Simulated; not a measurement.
Tm4+, configuration [Xe] 4f11 (the NIST ground configuration).

Calculated with a radial shooting solver on a logarithmic mesh with Libxc functionals: Dirac Kohn-Sham, Wu-Cohen GGA, spin-unpolarised, spherical densities, finite nucleus; open shells fill j = l - 1/2 first; Fermi nuclear charge, rms radius 5.2256 fm.

Energy parts (eV):
total: -369431.92
kinetic: 408989.60
electron-nucleus: -912178.49
Hartree: 141482.34
exchange-correlation: -7725.37

Orbitals (lengths in bohr, moments of r in powers of bohr; r(max) is where P^2 peaks):
orbital,occ.,eigenvalue (eV),r(max),<r>,small-component weight
1s1/2,2,-59251.66,0.01261,0.02002,6.68e-02
2s1/2,2,-10037.39,0.07209,0.08432,1.50e-02
2p1/2,2,-9572.143,0.05403,0.07008,1.50e-02
2p3/2,4,-8592.003,0.06035,0.07747,1.38e-02
3s1/2,2,-2300.023,0.2035,0.2206,4.84e-03
3p1/2,2,-2094.789,0.1912,0.2103,4.78e-03
3p3/2,4,-1887.902,0.2043,0.2242,4.42e-03
3d3/2,4,-1536.697,0.1611,0.1973,4.30e-03
3d5/2,6,-1491.494,0.1648,0.2016,4.20e-03
4s1/2,2,-497.9002,0.4645,0.4969,1.57e-03
4p1/2,2,-415.2301,0.4661,0.5049,1.49e-03
4p3/2,4,-368.1863,0.4940,0.5364,1.35e-03
4d3/2,4,-231.8297,0.4951,0.5616,1.17e-03
4d5/2,6,-223.2163,0.5041,0.5726,1.13e-03
5s1/2,2,-101.2891,1.071,1.183,3.45e-04
5p1/2,2,-77.4344,1.155,1.301,2.84e-04
5p3/2,4,-70.5781,1.232,1.388,2.52e-04
4f5/2,6,-57.3417,0.4858,0.7070,7.42e-04
4f7/2,5,-55.9930,0.4908,0.7172,7.26e-04
5d3/2,0,-38.7239,1.554,1.830,1.43e-04
5d5/2,0,-37.9903,1.585,1.864,1.38e-04
6s1/2,0,-33.7667,2.522,2.685,8.25e-05
6p1/2,0,-27.4401,2.844,3.029,6.76e-05
6p3/2,0,-26.0578,2.988,3.172,6.32e-05

The highest occupied level is 4f7/2 at -55.993 eV. The density falls to 0.001 e/bohr^3 at r = 2.95 bohr. Summed over all electrons, <r^2> = 29.89 bohr^2, which gives a Langevin (diamagnetic) susceptibility term of -23.7 x 10^-6 cm^3/mol.

The calculation behind this took 0.16 s of wall time on one thread (processor not recorded).
